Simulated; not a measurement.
A nudged elastic band was laid between two geometries of C₂H₄B₂ (8 atoms, charge 0, multiplicity 1).

Level of theory: RKS B3LYP-D4/def2-SVP.

```json
{
 "movable images": "5",
 "climbing image": "yes",
 "spring": "5.0 eV/Å²",
 "optimiser": "quadratic models (default)",
 "start path": "through a guess of the saddle point",
 "force threshold": "0.05 eV/Å",
 "iteration limit": "53",
 "end points": "relaxed"
}
```

First end point:

```xyz
8
Properties=species:S:1:pos:R:3
C -0.237 1.002 -0.368
C 0.613 -0.102 0.122
B 1.595 -0.962 0.552
B 0.225 -1.623 0.572
H -0.793 0.713 -1.275
H -0.975 1.310 0.392
H 0.377 1.882 -0.616
H -0.807 -2.221 0.620
```

Last end point:

```xyz
8
Properties=species:S:1:pos:R:3
C -0.332 0.971 -0.367
C -0.460 -0.418 0.113
B 0.678 -1.488 0.575
B -0.833 -1.674 0.529
H -0.767 1.075 -1.375
H -0.872 1.664 0.300
H 0.719 1.298 -0.417
H 1.867 -1.428 0.643
```

What changes between the two ends?

Bonds broken: B4–H8. Bonds formed: B3–H8.

Give the energies along the band, and the barrier.

The forces met the threshold. The highest image is number 2 of 0 to 6, 2.87 eV above the first end and 2.89 eV above the last; the last end lies 0.02 eV below the first. Neighbouring images differ by up to 1.9 eV, so the band resolves the path poorly. A vibrational analysis at the climbing image gives 2 clearly imaginary modes (1047i, 132i cm⁻¹): a point of higher order. A lower path may pass nearby, or the ends, which weren't checked, may share the extra mode. The orbitals stay closed-shell, which can raise the energy where a bond breaks towards radicals; this wasn't checked here.

```
image  path coordinate (Å)  energy (eV)  B4–H8 (Å)  B3–H8 (Å)
    0                 0.00         0.00       1.19       2.71
    1                 0.89         0.92       1.15       2.41
    2                 1.79         2.87       1.31       1.50
    3                 2.50         1.95       2.14       1.19
    4                 3.21         1.27       2.48       1.16
    5                 3.91         0.21       2.68       1.19
    6                 4.62        -0.02       2.71       1.19
```

What is the geometry of the highest image?


```xyz
8
Properties=species:S:1:pos:R:3:forces:R:3
C -0.223 1.070 -0.388 0.00 -0.01 0.00
C 0.366 -0.189 0.121 -0.01 0.02 0.00
B 1.171 -1.196 0.581 -0.01 -0.01 0.01
B -0.487 -1.493 0.412 0.02 -0.02 0.00
H -0.776 0.900 -1.327 0.00 0.00 0.00
H -0.936 1.495 0.338 0.01 0.00 0.00
H 0.552 1.828 -0.583 0.00 0.00 0.00
H 0.332 -2.416 0.846 -0.01 0.01 -0.01
```

The band took 19 iterations and about 6 core-minutes.

Run time: 6.6 min on 1 thread of AMD EPYC (Zen 3), with other jobs on the host, peak memory 0.14 GiB.
